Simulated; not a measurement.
`C=CC[SiH2]F` + `N[SiH2][SnH3]` → `N[SiH2][SiH2]F` + `C=C[CH2][SnH3]`  (redistribution)

Computed with an electronic-structure code on PBE0-D4/def2-TZVP structures; ΔE is electronic, products minus reactants. CCSD(T)/CBS is the MP2 limit (def2-TZVPP, def2-QZVPP) plus CCSD(T) − MP2 in def2-TZVPP, frozen cores. DFT in def2-TZVPP. B3LYP here is the variant with VWN-RPA as its local correlation; programs differ in this. HSE06 is defined as in plane-wave codes. Elements past krypton have def2 core potentials. For Sn outer-core shells are correlated without core-valence functions, which leaves a few kJ/mol of doubt a bond. Each species was taken in one conformer, which may not be the lowest.

Question: Is it downhill or uphill in electronic energy at CCSD(T)/CBS, and by how much? (Estimate.)

Answer: The calculation gave: Uphill: ΔE = +13.0 kcal/mol.

Question: What do these levels give: PBE-D4, revPBE-D4, B97M-V, r2SCANh-D4, HSE06-D4, CAM-B3LYP-D4, PBE, B3LYP, HSE06, HF/def2-TZVPP, SCS-MP2/def2-QZVPP, HF/CBS(def2)? (An estimate is asked.)

Answer: Computed: PBE-D4 12.2, revPBE-D4 11.7, B97M-V 12.6, r2SCANh-D4 13.8, HSE06-D4 13.1, CAM-B3LYP-D4 13.4, PBE 12.3, B3LYP 12.9, HSE06 13.2, HF/def2-TZVPP 13.9, SCS-MP2/def2-QZVPP 13.0, HF/CBS(def2) 13.9 kcal/mol.

Question: What do rigid-rotor, harmonic-oscillator terms from PBE0-D4/def2-TZVP frequencies (298.15 K, 1 bar) make of the CCSD(T)/CBS value? (Best estimate.)

Answer: Computed: ΔZPE = -0.3 kcal/mol, ΔH = +12.7 kcal/mol, ΔS = 2 J/(mol·K), ΔG = +12.6 kcal/mol. Modes under 50 cm⁻¹ make the entropy rough.

Largest T1 diagnostic among the species: 0.012.

From PBE to PBE0 (25 % exact exchange), in def2-TZVPP and without D4, ΔE moves by +0.9 kcal/mol. At CCSD(T), def2-SVP lies +0.8 kcal/mol from the extrapolated value and def2-TZVPP −0.4 kcal/mol. Leaving LDA and LC-ωPBE aside and taking each functional with its dispersion term where it has one, the values, not all of them listed here, spread over 2.8 kcal/mol, from revPBE-D4 to ωB97M-V. LDA lies +1.6 kcal/mol from PBE without D4.

Wall-clock times of runs on species here (10 to 12 atoms): revPBE-D4/def2-TZVPP single point (4 runs), 1.4 to 3.2 s each on 2 to 4 threads; CAM-B3LYP-D4/def2-TZVPP single point (4 runs), 2.5 to 5.5 s each on 2 to 4 threads; wB97M-V/def2-TZVPP single point (4 runs), 7 to 20 s each on 2 to 4 threads; PBE0-D4/def2-TZVP vibrational analysis (4 runs), 81 s to 13 min each on 2 to 4 threads, plus one NVIDIA H100 GPU for one of the runs. They ran on AMD EPYC 7R13 or Arm Neoverse V1 (where recorded). Some hosts and some GPUs were shared with other jobs. The program was a development build.
